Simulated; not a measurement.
Dispersion coefficients C6 (hartree bohr^6) between ground-configuration atoms and ions, from the Casimir-Polder integral (3/pi) of alpha_A(iw) alpha_B(iw). All-electron calculation, scalar-relativistic Kohn-Sham, LDA (Slater exchange, Perdew-Wang correlation), spin-unpolarised, spherical densities, finite nucleus; Fermi nuclear charge, rms radius of each element as measured or else 0.836 A^(1/3) + 0.57 fm. Program: a radial shooting solver on a logarithmic mesh with Libxc functionals. Response by self-consistent Sternheimer equations with the Hartree and adiabatic LDA kernel, the relativistic mass of each level held fixed and spin-orbit coupling left out. For heavy and open-shell atoms this level of theory can miss by tens of per cent.

\begin{tabular}{lrrrrrr}
C6 & Th+ & Fm+ & N2+ & Rh & Tc+ & Re \\ \hline
Th+ & 1159 &  &  &  &  &  \\
Fm+ & 663.4 & 385.2 &  &  &  &  \\
N2+ & 57.32 & 34.51 & 3.583 &  &  &  \\
Rh & 739.1 & 424.9 & 37.12 & 472.2 &  &  \\
Tc+ & 540.7 & 313.3 & 28.48 & 346.0 & 256.3 &  \\
Re & 874.7 & 503.7 & 44.93 & 558.5 & 412.0 & 664.5 \\
\end{tabular}

Static polarisabilities (bohr^3): Th+ ([Rn] 6d1 7s2) 81.94, Fm+ ([Rn] 5f12 7s1) 44.98, N2+ ([He] 2s2 2p1) 2.519, Rh ([Kr] 4d8 5s1) 53.23, Tc+ ([Kr] 4d5 5s1) 34.29, Re ([Xe] 4f14 5d5 6s2) 56.58. The combination rule 2 Ca Cb / ((alpha_b/alpha_a) Ca + (alpha_a/alpha_b) Cb) gives 344.8 for Tc+-Rh, against 346.0 from the integral.

Run times: 6 timed runs behind this took 0.1 to 0.97 s of wall time each (median 0.62 s), on one thread (processor not recorded).
